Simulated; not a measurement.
A made-up structure of C₂H₂BO, doublet:

```xyz
6
angstrom
C 0.5519 0.6858 0.1351
C -0.1437 -0.4229 0.1272
B -0.8771 -1.7111 0.1981
O -1.2323 -0.8471 -0.7562
H -1.1652 -2.4649 1.0174
H 1.3278 0.8173 0.8783
```

It is relaxed with PBE-D4/def2-SVP and then PBE0-D4/def2-TZVP. Atoms count as bonded within 1.22 times the sum of their covalent radii (H–H: 0.88 Å). The end point is not checked to be a true minimum.

Does its bonding change? (A judgement: the text doesn't fix the answer.)

Computed: Yes. Formed: none; broken: C2–O4.

Where it ends: The first stage lowers the energy by 1.47 eV in 19 steps. It ends as C₂H₂BO ([CH][C][BH][O]):
```csv
atom,x (Å),y (Å),z (Å)
C1,0.8343,0.5003,0.5653
C2,0.0175,-0.3515,0.3269
B3,-0.9977,-1.4484,0.0683
O4,-1.8083,-1.5077,-0.9530
H5,-1.1405,-2.3924,0.8199
H6,1.5563,1.2567,0.7726
```

Labels in which every atom is bracketed show which atoms are joined, not bond orders.

For scale, one of the runs: PBE0-D4/def2-TZVP relaxation, 136 basis functions, launched by `dft run in.yaml --threads 2 --pin off --events-out ev --progress --plain --max-ram 4352MiB`. Hardware: 2 CPU threads of an Arm Neoverse V1, shared host. Wall time about 27 s.
